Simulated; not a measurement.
Method: PBE0-D3(BJ)/def2-TZVP. In this run the bonds changed from the drawn structure C1=[SiH][SiH2]1. No frequencies were computed at this level; a stability line speaks of the orbitals, not of the geometry.

Input:
```yaml
crystal:
  periodic: [false, false, false]
  atoms:
    - { symbol: C, position_ang: [0.34424, 0.791597, -0.283492] }
    - { symbol: Si, position_ang: [1.348902, -0.511654, -0.733755] }
    - { symbol: Si, position_ang: [-1.163717, 0.195353, 0.236259] }
    - { symbol: H, position_ang: [0.632109, 1.831513, -0.291546] }
    - { symbol: H, position_ang: [1.914985, -1.183092, 0.463977] }
    - { symbol: H, position_ang: [-1.122289, -0.664405, 1.444953] }
    - { symbol: H, position_ang: [-1.954231, -0.459312, -0.836395] }
basis:
  gaussian: { orbitals: def2-tzvp }
hamiltonian:
  xc: pbe0
  dispersion: d3bj
relax:
  max_steps: 150
```

Output:

```
Functional definition: PBE0
892 factors; their error is unknown
mean field evaluation 1: about -16834.3679 eV, gradient 6.5e1 eV
mean field evaluation 2: about -16805.9732 eV, gradient 1.0e2 eV
mean field evaluation 4: about -16844.7950 eV, gradient 4.9e0 eV
mean field evaluation 8: about -16844.8980 eV, gradient 4.6e-1 eV
mean field evaluation 16: about -16844.9649 eV, gradient 3.8e-4 eV
mean field -16844.96485766 eV, -619.0410405918 hartree, gradient 3.8e-5 eV, S^2 0.000000; 0 other end points of the search recorded, 0 dependent functions left out
reference -16844.96488733 eV, -619.0410416820 hartree; 19, 19 occupied and 110, 110 virtual orbitals, 892 factors
relax step   1: F+E_penalty+E_count = -16845.11762369 eV  Δ(F+E_penalty+E_count) = +0.000e0 eV  max|allowed force component| = 2.605e0 eV/Å  Δτ_max = 0.0000 Å  (32 SCF iters, accepted)
these checks for a lower state are left out or cut short: starts, cluster_reference, orbital_swaps, neighbouring_geometries, increment
892 factors; their error is unknown
mean field -16845.89598070 eV, -619.0752587323 hartree, gradient 1.1e-5 eV, S^2 0.000000; 0 other end points of the search recorded, 0 dependent functions left out
reference -16845.89601046 eV, -619.0752598260 hartree; 19, 19 occupied and 110, 110 virtual orbitals, 892 factors
relax step   2: F+E_penalty+E_count = -16846.05067191 eV  Δ(F+E_penalty+E_count) = -9.330e-1 eV  max|allowed force component| = 2.403e0 eV/Å  Δτ_max = 0.1958 Å  (40 SCF iters, accepted)
these checks for a lower state are left out or cut short: starts, cluster_reference, orbital_swaps, neighbouring_geometries, increment
892 factors; their error is unknown
mean field evaluation 32: about -16846.5591 eV, gradient 4.3e-5 eV
mean field -16846.55911735 eV, -619.0996285548 hartree, gradient 1.3e-5 eV, S^2 0.000000; 0 other end points of the search recorded, 0 dependent functions left out
reference -16846.55914720 eV, -619.0996296517 hartree; 19, 19 occupied and 110, 110 virtual orbitals, 892 factors
relax step   3: F+E_penalty+E_count = -16846.71456917 eV  Δ(F+E_penalty+E_count) = -6.639e-1 eV  max|allowed force component| = 1.884e0 eV/Å  Δτ_max = 0.1987 Å  (37 SCF iters, accepted)
these checks for a lower state are left out or cut short: starts, cluster_reference, orbital_swaps, neighbouring_geometries, increment
892 factors; their error is unknown
mean field -16846.97751195 eV, -619.1150042727 hartree, gradient 1.3e-5 eV, S^2 0.000000; 0 other end points of the search recorded, 0 dependent functions left out
reference -16846.97754149 eV, -619.1150053581 hartree; 19, 19 occupied and 110, 110 virtual orbitals, 892 factors
relax step   4: F+E_penalty+E_count = -16847.13264816 eV  Δ(F+E_penalty+E_count) = -4.181e-1 eV  max|allowed force component| = 9.524e-1 eV/Å  Δτ_max = 0.1984 Å  (35 SCF iters, accepted)
these checks for a lower state are left out or cut short: starts, cluster_reference, orbital_swaps, neighbouring_geometries, increment
892 factors; their error is unknown
mean field -16847.15470770 eV, -619.1215160962 hartree, gradient 1.5e-5 eV, S^2 0.000000; 0 other end points of the search recorded, 0 dependent functions left out
reference -16847.15473683 eV, -619.1215171670 hartree; 19, 19 occupied and 110, 110 virtual orbitals, 892 factors
relax step   5: F+E_penalty+E_count = -16847.30841951 eV  Δ(F+E_penalty+E_count) = -1.758e-1 eV  max|allowed force component| = 5.432e-1 eV/Å  Δτ_max = 0.1950 Å  (30 SCF iters, accepted)
these checks for a lower state are left out or cut short: starts, cluster_reference, orbital_swaps, neighbouring_geometries, increment
892 factors; their error is unknown
mean field -16847.22169196 eV, -619.1239777224 hartree, gradient 1.5e-5 eV, S^2 0.000000; 0 other end points of the search recorded, 0 dependent functions left out
reference -16847.22172060 eV, -619.1239787750 hartree; 19, 19 occupied and 110, 110 virtual orbitals, 892 factors
relax step   6: F+E_penalty+E_count = -16847.37312783 eV  Δ(F+E_penalty+E_count) = -6.471e-2 eV  max|allowed force component| = 2.531e-1 eV/Å  Δτ_max = 0.1342 Å  (31 SCF iters, accepted)
these checks for a lower state are left out or cut short: starts, cluster_reference, orbital_swaps, neighbouring_geometries, increment
892 factors; their error is unknown
mean field evaluation 64: about -16847.2749 eV, gradient 1.1e-5 eV
mean field -16847.27486080 eV, -619.1259316414 hartree, gradient 1.1e-5 eV, S^2 0.000000; 0 other end points of the search recorded, 0 dependent functions left out
reference -16847.27488917 eV, -619.1259326840 hartree; 19, 19 occupied and 110, 110 virtual orbitals, 892 factors
relax step   7: F+E_penalty+E_count = -16847.42391214 eV  Δ(F+E_penalty+E_count) = -5.078e-2 eV  max|allowed force component| = 3.045e-1 eV/Å  Δτ_max = 0.1144 Å  (31 SCF iters, accepted)
these checks for a lower state are left out or cut short: starts, cluster_reference, orbital_swaps, neighbouring_geometries, increment
892 factors; their error is unknown
mean field -16847.44310123 eV, -619.1321143633 hartree, gradient 1.6e-5 eV, S^2 0.000000; 0 other end points of the search recorded, 0 dependent functions left out
reference -16847.44312932 eV, -619.1321153954 hartree; 19, 19 occupied and 110, 110 virtual orbitals, 892 factors
relax step   8: F+E_penalty+E_count = -16847.58979521 eV  Δ(F+E_penalty+E_count) = -1.659e-1 eV  max|allowed force component| = 7.081e-1 eV/Å  Δτ_max = 0.1952 Å  (37 SCF iters, accepted)
these checks for a lower state are left out or cut short: starts, cluster_reference, orbital_swaps, neighbouring_geometries, increment
892 factors; their error is unknown
mean field -16847.73019399 eV, -619.1426648273 hartree, gradient 1.6e-5 eV, S^2 0.000000; 0 other end points of the search recorded, 0 dependent functions left out
reference -16847.73022230 eV, -619.1426658679 hartree; 19, 19 occupied and 110, 110 virtual orbitals, 892 factors
relax step   9: F+E_penalty+E_count = -16847.87707638 eV  Δ(F+E_penalty+E_count) = -2.873e-1 eV  max|allowed force component| = 7.639e-1 eV/Å  Δτ_max = 0.1955 Å  (37 SCF iters, accepted)
these checks for a lower state are left out or cut short: starts, cluster_reference, orbital_swaps, neighbouring_geometries, increment
892 factors; their error is unknown
mean field -16847.97863327 eV, -619.1517948024 hartree, gradient 1.4e-5 eV, S^2 0.000000; 0 other end points of the search recorded, 0 dependent functions left out
reference -16847.97866165 eV, -619.1517958456 hartree; 19, 19 occupied and 110, 110 virtual orbitals, 892 factors
relax step  10: F+E_penalty+E_count = -16848.12612008 eV  Δ(F+E_penalty+E_count) = -2.490e-1 eV  max|allowed force component| = 7.673e-1 eV/Å  Δτ_max = 0.1943 Å  (35 SCF iters, accepted)
these checks for a lower state are left out or cut short: starts, cluster_reference, orbital_swaps, neighbouring_geometries, increment
892 factors; their error is unknown
mean field -16848.08092865 eV, -619.1555540884 hartree, gradient 2.0e-5 eV, S^2 0.000000; 0 other end points of the search recorded, 0 dependent functions left out
reference -16848.08095718 eV, -619.1555551368 hartree; 19, 19 occupied and 110, 110 virtual orbitals, 892 factors
relax step  11: F+E_penalty+E_count = -16848.22969189 eV  Δ(F+E_penalty+E_count) = -1.036e-1 eV  max|allowed force component| = 3.561e-1 eV/Å  Δτ_max = 0.1951 Å  (30 SCF iters, accepted)
these checks for a lower state are left out or cut short: starts, cluster_reference, orbital_swaps, neighbouring_geometries, increment
892 factors; their error is unknown
mean field evaluation 96: about -16847.9992 eV, gradient 3.1e0 eV
mean field -16848.08971185 eV, -619.1558768651 hartree, gradient 1.3e-5 eV, S^2 0.000000; 0 other end points of the search recorded, 0 dependent functions left out
reference -16848.08974034 eV, -619.1558779122 hartree; 19, 19 occupied and 110, 110 virtual orbitals, 892 factors
relax step  12: F+E_penalty+E_count = -16848.23829824 eV  Δ(F+E_penalty+E_count) = -8.606e-3 eV  max|allowed force component| = 1.928e-1 eV/Å  Δτ_max = 0.0623 Å  (30 SCF iters, accepted)
these checks for a lower state are left out or cut short: starts, cluster_reference, orbital_swaps, neighbouring_geometries, increment
892 factors; their error is unknown
mean field -16848.09339782 eV, -619.1560123220 hartree, gradient 1.4e-5 eV, S^2 0.000000; 0 other end points of the search recorded, 0 dependent functions left out
reference -16848.09342638 eV, -619.1560133716 hartree; 19, 19 occupied and 110, 110 virtual orbitals, 892 factors
relax step  13: F+E_penalty+E_count = -16848.24202850 eV  Δ(F+E_penalty+E_count) = -3.730e-3 eV  max|allowed force component| = 5.731e-2 eV/Å  Δτ_max = 0.0333 Å  (30 SCF iters, accepted)
these checks for a lower state are left out or cut short: starts, cluster_reference, orbital_swaps, neighbouring_geometries, increment
892 factors; their error is unknown
mean field -16848.09368380 eV, -619.1560228317 hartree, gradient 1.3e-5 eV, S^2 0.000000; 0 other end points of the search recorded, 0 dependent functions left out
reference -16848.09371234 eV, -619.1560238805 hartree; 19, 19 occupied and 110, 110 virtual orbitals, 892 factors
relax step  14: F+E_penalty+E_count = -16848.24228545 eV  Δ(F+E_penalty+E_count) = -2.569e-4 eV  max|allowed force component| = 2.002e-2 eV/Å  Δτ_max = 0.0084 Å  (31 SCF iters, accepted)
these checks for a lower state are left out or cut short: starts, cluster_reference, orbital_swaps, neighbouring_geometries, increment
892 factors; their error is unknown
mean field -16848.09374933 eV, -619.1560252396 hartree, gradient 1.3e-5 eV, S^2 0.000000; 0 other end points of the search recorded, 0 dependent functions left out
reference -16848.09377787 eV, -619.1560262887 hartree; 19, 19 occupied and 110, 110 virtual orbitals, 892 factors
relax step  15: F+E_penalty+E_count = -16848.24234843 eV  Δ(F+E_penalty+E_count) = -6.298e-5 eV  max|allowed force component| = 6.158e-3 eV/Å  Δτ_max = 0.0028 Å  (32 SCF iters, accepted)
892 factors; their error is unknown
mean field evaluation 128: about -16847.1064 eV, gradient 1.5e1 eV
mean field -16848.09374933 eV, -619.1560252396 hartree, gradient 2.2e-5 eV, S^2 0.000000; 1 other end points of the search recorded, 0 dependent functions left out
reference -16848.09377787 eV, -619.1560262887 hartree; 19, 19 occupied and 110, 110 virtual orbitals, 892 factors
Total energy: -16848.24237698 eV, -619.1614872052 hartree
Atom 0 at     0.531981     0.988874    -0.312615 Å, force    -0.001236     0.006158     0.004892 eV/Å
Atom 1 at     1.809155    -0.166234    -0.530610 Å, force     0.000564    -0.000792     0.000336 eV/Å
Atom 2 at    -0.596204    -0.292915     0.227114 Å, force    -0.001089    -0.002463    -0.004754 eV/Å
Atom 3 at     0.432212     2.055351    -0.440743 Å, force     0.001343    -0.000904    -0.003203 eV/Å
Atom 4 at     0.528231    -1.401611     0.049050 Å, force     0.000307    -0.002446    -0.001195 eV/Å
Atom 5 at    -1.000763    -0.419125     1.651562 Å, force     0.000435     0.000757     0.004050 eV/Å
Atom 6 at    -1.704614    -0.764339    -0.643757 Å, force    -0.000324    -0.000309    -0.000125 eV/Å
Dipole moment:    -0.082728     0.019539     0.023087 e Å
```

Cost: around 30 core-seconds (rough).
